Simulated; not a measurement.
The calcium ion Ca7+, configuration [Ne] 3s1.75 3p1 4p0.25 (fractional occupations, a model configuration).

Calculated with a radial shooting solver on a logarithmic mesh with Libxc functionals: scalar-relativistic Kohn-Sham, PBE, spin-polarised, spherical densities, point nucleus; open shells are filled with parallel spins first.

Energy parts (eV):
part                      energy
total                 -18033.893
kinetic                18165.015
electron-nucleus      -41048.421
Hartree                 5723.512
exchange-correlation    -873.999

Orbitals (lengths in bohr, moments of r in powers of bohr; r(max) is where P^2 peaks; r(90%) holds 90 % of the orbital's charge):
| orbital | occ. | eigenvalue (eV) | r(90%) | r(max) |
|---|---|---|---|---|
| 1s up | 1 | -4095.450 | 0.137 | 0.05028 |
| 1s down | 1 | -4094.877 | 0.137 | 0.05028 |
| 2s up | 1 | -551.7510 | 0.563 | 0.2988 |
| 2s down | 1 | -551.1565 | 0.562 | 0.2989 |
| 2p up | 3 | -473.2576 | 0.534 | 0.2452 |
| 2p down | 3 | -472.5072 | 0.534 | 0.2454 |
| 3s up | 1 | -161.0917 | 1.49 | 0.9266 |
| 3s down | 0.75 | -157.3601 | 1.49 | 0.9247 |
| 3p up | 1 | -139.8466 | 1.55 | 0.9411 |
| 3p down | 0 | -136.2120 | 1.56 | 0.9393 |
| 4p up | 0.25 | -65.3189 | 3.15 | 2.158 |

The highest occupied level is 4p up at -65.319 eV. The configuration is held as typed, so some empty levels lie below it. Spin moment in Bohr magnetons: 1.5. Summed over all electrons, <r^2> = 5.794 bohr^2, which gives a Langevin (diamagnetic) susceptibility term of -4.59 x 10^-6 cm^3/mol.

Cost: the run behind this took 0.12 s on one thread (processor not recorded).
